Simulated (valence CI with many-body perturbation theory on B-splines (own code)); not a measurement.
**Es91+: electric-dipole lines**

Method: relativistic CI+MBPT: six valence electrons over a frozen Dirac-Fock core [He], radial functions for each j: 9 s, 9 p, 8 d, 6 f, 3 g, 1 h, with the one-electron correlation potential Σ1, the two-electron term Σ2, the three-electron term Σ3, Breit, model QED; selected CI, second order for the rest, scaled by the run's own slope (own B-spline code, finite nucleus).

No measured spectrum was set against this ion. As an estimate, large intervals hold to a few tenths of a per cent, small ones and those within an open d or f shell to about a per cent. Among the levels kept, up to 1900 cm⁻¹ of a level comes from second order outside the variational space, and about a tenth of that is noise between levels of different J, which matters for small intervals.

Lines 51 to 100 of 219 in falling wavelength, among levels below 22063 eV, chosen from the strongest by gf and those to the six lowest levels. Wavelengths and rates use the calculated energies. Electric multipoles are in the length gauge with retardation, E1 and E2 with the static RPA response of the core. Weak lines are less certain than strong ones. Lines between different terms over intervals too small for the method are left out, as are lines whose strength nearly cancels. The highest levels of a list are the least certain.

Levels are named by their leading jj configuration (3d3/2^4 stands for four electrons in 3d with j = 3/2), which in mixed levels can hold well under half, so a name can repeat and another be missing. Letters in brackets count levels of one name in rising energy.

```tsv
λ vac (Å)	Upper	Lower	A (s⁻¹)	S (a.u.) with core polarisation	S without
22.55	(2s 2p1/2^2 2p3/2^2 3s) J=3	(2s^2 2p1/2 2p3/2^2 3s) J=3	3.80e+10	1.50e-03	1.51e-03
22.50	(2s^2 2p1/2^2 2p3/2 3d5/2) J=2	(2s^2 2p1/2^2 2p3/2 3p3/2) J=3	1.85e+10	5.21e-04	5.21e-04
22.28	(2s 2p1/2^2 2p3/2^2 3p1/2) J=1 [a]	(2s^2 2p1/2 2p3/2^2 3p1/2) J=0	3.84e+10	6.28e-04	6.29e-04
21.83	(2s 2p1/2^2 2p3/2^2 3p1/2) J=3	(2s^2 2p1/2 2p3/2^2 3p1/2) J=3	4.05e+10	1.46e-03	1.46e-03
21.77	(2s 2p1/2^2 2p3/2^2 3s) J=3	(2s^2 2p1/2 2p3/2^2 3s) J=2 [a]	4.01e+10	1.43e-03	1.43e-03
21.72	(2s^2 2p1/2^2 2p3/2 3d5/2) J=3	(2s^2 2p1/2^2 2p3/2 3p3/2) J=3	1.65e+11	5.84e-03	5.84e-03
21.71	(2s 2p1/2^2 2p3/2^2 3p1/2) J=2 [a]	(2s^2 2p1/2 2p3/2^2 3p1/2) J=3	8.29e+09	2.09e-04	2.10e-04
21.39	(2s 2p1/2^2 2p3/2^2 3p1/2) J=3	(2s^2 2p1/2 2p3/2^2 3p1/2) J=2 [a]	2.95e+10	9.99e-04	1.00e-03
21.28	(2s 2p1/2^2 2p3/2^2 3p1/2) J=2 [a]	(2s^2 2p1/2 2p3/2^2 3p1/2) J=2 [a]	4.28e+10	1.02e-03	1.02e-03
21.25	(2s 2p1/2^2 2p3/2^2 3s) J=2 [a]	(2s^2 2p1/2 2p3/2^2 3s) J=2 [b]	3.37e+10	7.98e-04	8.00e-04
21.06	(2s 2p1/2^2 2p3/2^2 3p1/2) J=2 [a]	(2s^2 2p1/2 2p3/2^2 3p1/2) J=1 [a]	6.40e+10	1.47e-03	1.48e-03
20.98	(2s^2 2p1/2^2 2p3/2 3d5/2) J=1	(2s^2 2p1/2^2 2p3/2 3p3/2) J=1	4.44e+11	6.07e-03	6.07e-03
20.65	(2s 2p1/2^2 2p3/2^2 3s) J=2 [a]	(2s^2 2p1/2 2p3/2^2 3s) J=1 [a]	4.85e+10	1.05e-03	1.06e-03
19.85	(2s 2p1/2^2 2p3/2^2 3s) J=1 [a]	(2s^2 2p1/2 2p3/2^2 3s) J=1 [b]	8.30e+10	9.61e-04	9.63e-04
19.76	(2s 2p1/2^2 2p3/2^2 3s) J=1 [a]	(2s^2 2p1/2 2p3/2^2 3s) J=0	2.51e+10	2.87e-04	2.88e-04
19.34	(2s 2p1/2^2 2p3/2^3) J=2	(2s^2 2p1/2 2p3/2^3) J=2	7.72e+10	1.38e-03	1.38e-03
19.30	(2s 2p1/2^2 2p3/2^2 3p1/2) J=1 [a]	(2s^2 2p1/2 2p3/2^2 3p1/2) J=1 [b]	9.08e+10	9.66e-04	9.67e-04
19.23	(2s 2p1/2 2p3/2^4) J=1	(2s^2 2p3/2^4) J=0	9.17e+10	9.66e-04	9.67e-04
19.18	(2s 2p1/2^2 2p3/2^2 3p1/2) J=0	(2s^2 2p1/2 2p3/2^2 3p1/2) J=1 [b]	2.05e+11	7.15e-04	7.16e-04
18.93	(2s 2p1/2^2 2p3/2^2 3p1/2) J=1 [b]	(2s^2 2p1/2 2p3/2^2 3p1/2) J=2 [b]	7.02e+10	7.05e-04	7.06e-04
18.91	(2s 2p1/2^2 2p3/2^2 3p1/2) J=2 [b]	(2s^2 2p1/2 2p3/2^2 3p1/2) J=2 [b]	3.06e+10	5.11e-04	5.11e-04
18.89	(2s 2p1/2^2 2p3/2^3) J=2	(2s^2 2p1/2 2p3/2^3) J=1	8.44e+10	1.40e-03	1.41e-03
18.05	(2s 2p1/2^2 2p3/2^2 3s) J=0	(2s^2 2p1/2 2p3/2^2 3s) J=1 [b]	1.24e+11	3.59e-04	3.60e-04
17.28	(2s 2p1/2^2 2p3/2^2 3s) J=1 [b]	(2s^2 2p1/2 2p3/2^2 3s) J=2 [b]	1.26e+11	9.63e-04	9.65e-04
16.88	(2s 2p1/2^2 2p3/2^2 3s) J=1 [b]	(2s^2 2p1/2 2p3/2^2 3s) J=1 [a]	3.40e+10	2.42e-04	2.42e-04
16.86	(2s 2p1/2^2 2p3/2^2 3p1/2) J=2 [b]	(2s^2 2p1/2 2p3/2^2 3p1/2) J=3	1.84e+11	2.18e-03	2.18e-03
16.61	(2s 2p1/2^2 2p3/2^2 3p1/2) J=1 [b]	(2s^2 2p1/2 2p3/2^2 3p1/2) J=2 [a]	8.80e+10	5.97e-04	5.98e-04
16.61	(2s 2p1/2^2 2p3/2^2 3s) J=2 [b]	(2s^2 2p1/2 2p3/2^2 3s) J=3	1.41e+11	1.59e-03	1.59e-03
16.60	(2s 2p1/2^2 2p3/2^2 3p1/2) J=2 [b]	(2s^2 2p1/2 2p3/2^2 3p1/2) J=2 [a]	2.10e+10	2.37e-04	2.37e-04
16.48	(2s 2p1/2^2 2p3/2^2 3p1/2) J=1 [b]	(2s^2 2p1/2 2p3/2^2 3p1/2) J=1 [a]	3.77e+10	2.50e-04	2.50e-04
16.18	(2s 2p1/2^2 2p3/2^2 3s) J=2 [b]	(2s^2 2p1/2 2p3/2^2 3s) J=2 [a]	3.47e+10	3.63e-04	3.63e-04
16.07	(2p1/2^2 2p3/2^4) J=0	(2s 2p1/2 2p3/2^4) J=1	6.46e+11	1.32e-03	1.33e-03
16.04	(2s 2p1/2^2 2p3/2^3) J=1	(2s^2 2p1/2 2p3/2^3) J=2	2.24e+11	1.37e-03	1.37e-03
15.73	(2s 2p1/2^2 2p3/2^3) J=1	(2s^2 2p1/2 2p3/2^3) J=1	5.11e+10	2.95e-04	2.95e-04
6.809	(2s^2 2p1/2^2 2p3/2 3d3/2) J=2	(2s^2 2p1/2^2 2p3/2 3p1/2) J=1	1.12e+13	8.73e-03	8.73e-03
6.806	(2s^2 2p1/2^2 2p3/2 3d3/2) J=2	(2s^2 2p1/2^2 2p3/2 3p1/2) J=2	1.11e+13	8.60e-03	8.61e-03
6.770	(2s^2 2p1/2^2 2p3/2 3d3/2) J=3	(2s^2 2p1/2^2 2p3/2 3p1/2) J=2	2.26e+13	2.43e-02	2.43e-02
6.756	(2s^2 2p1/2^2 2p3/2 3p3/2) J=1	(2s^2 2p1/2^2 2p3/2 3s) J=1	2.65e+13	1.21e-02	1.21e-02
6.745	(2s^2 2p1/2^2 2p3/2 3d3/2) J=1	(2s^2 2p1/2^2 2p3/2 3p1/2) J=1	1.90e+13	8.62e-03	8.62e-03
6.742	(2s^2 2p1/2^2 2p3/2 3d3/2) J=1	(2s^2 2p1/2^2 2p3/2 3p1/2) J=2	3.95e+12	1.79e-03	1.79e-03
6.712	(2s^2 2p1/2^2 2p3/2 3p3/2) J=3	(2s^2 2p1/2^2 2p3/2 3s) J=2	3.28e+13	3.43e-02	3.43e-02
6.706	(2s^2 2p1/2^2 2p3/2 3p3/2) J=1	(2s^2 2p1/2^2 2p3/2 3s) J=2	5.58e+12	2.49e-03	2.49e-03
6.704	(2s^2 2p1/2^2 2p3/2 3d3/2) J=0	(2s^2 2p1/2^2 2p3/2 3p1/2) J=1	2.34e+13	3.48e-03	3.48e-03
6.600	(2s^2 2p1/2^2 2p3/2 3p3/2) J=2	(2s^2 2p1/2^2 2p3/2 3s) J=1	1.76e+13	1.25e-02	1.25e-02
6.552	(2s^2 2p1/2^2 2p3/2 3p3/2) J=2	(2s^2 2p1/2^2 2p3/2 3s) J=2	1.76e+13	1.22e-02	1.22e-02
6.458	(2s^2 2p1/2^2 2p3/2 3p3/2) J=0	(2s^2 2p1/2^2 2p3/2 3s) J=1	3.74e+13	4.97e-03	4.97e-03
5.588	(2s^2 2p1/2^2 2p3/2 3d5/2) J=3	(2s^2 2p1/2^2 2p3/2 3p1/2) J=2	5.71e+10	3.44e-05	3.44e-05
2.477	(2s^2 2p3/2^4) J=0	(2s 2p1/2^2 2p3/2^3) J=1	1.98e+12	1.48e-05	1.48e-05
2.076	(2s^2 2p1/2 2p3/2^2 3p1/2) J=2 [b]	(2s^2 2p1/2^2 2p3/2 3s) J=1	1.02e+12	2.25e-05	2.25e-05
2.071	(2s^2 2p1/2 2p3/2^2 3p1/2) J=2 [b]	(2s^2 2p1/2^2 2p3/2 3s) J=2	5.66e+11	1.24e-05	1.24e-05
```

Cost: the run behind this took 4.7 min of wall time on one thread of Intel Xeon at 2.3 GHz. The host was shared with other jobs.
